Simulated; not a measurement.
All-electron atom: Am3+ in [Rn] 5f6. Calculated with a radial shooting solver on a logarithmic mesh with Libxc functionals: scalar-relativistic Kohn-Sham, BLYP, spin-unpolarised, spherical densities, point nucleus.

Unscreened Slater integrals over Kohn-Sham orbitals (hartree).

| integral | value |
|---|---|
| F0(5f,5f) | 0.73193 |
| F2(5f,5f) | 0.36159 |
| F4(5f,5f) | 0.23498 |
| F6(5f,5f) | 0.17206 |
| F0(5f,6p) | 0.59696 |
| F2(5f,6p) | 0.26933 |
| G2(5f,6p) | 0.18333 |
| G4(5f,6p) | 0.13460 |
| F0(5f,6s) | 0.68397 |
| G3(5f,6s) | 0.22069 |
| F0(5f,5d) | 0.86278 |
| F2(5f,5d) | 0.40519 |
| F4(5f,5d) | 0.25987 |
| G1(5f,5d) | 0.47848 |
| G3(5f,5d) | 0.29526 |
| G5(5f,5d) | 0.21058 |
| F0(6p,6p) | 0.53444 |
| F2(6p,6p) | 0.29297 |
| F0(6p,6s) | 0.58362 |
| G1(6p,6s) | 0.36195 |
| F0(6p,5d) | 0.65217 |
| F2(6p,5d) | 0.21631 |
| G1(6p,5d) | 0.062736 |
| G3(6p,5d) | 0.060109 |
| F0(6s,6s) | 0.65710 |
| F0(6s,5d) | 0.77337 |
| G2(6s,5d) | 0.13367 |
| F0(5d,5d) | 1.0926 |
| F2(5d,5d) | 0.57856 |
| F4(5d,5d) | 0.39445 |

Derived for the open shells (J is the average intra-shell exchange parameter used in DFT+U). 5f: F4/F2 = 0.650, F6/F2 = 0.476, J = (286 F2 + 195 F4 + 250 F6)/6435 = 0.02988 hartree.

Timing: the run behind this took 0.47 s of wall time on one thread of Intel Xeon Platinum 8259CL. The host was shared with other jobs, which can slow a run.
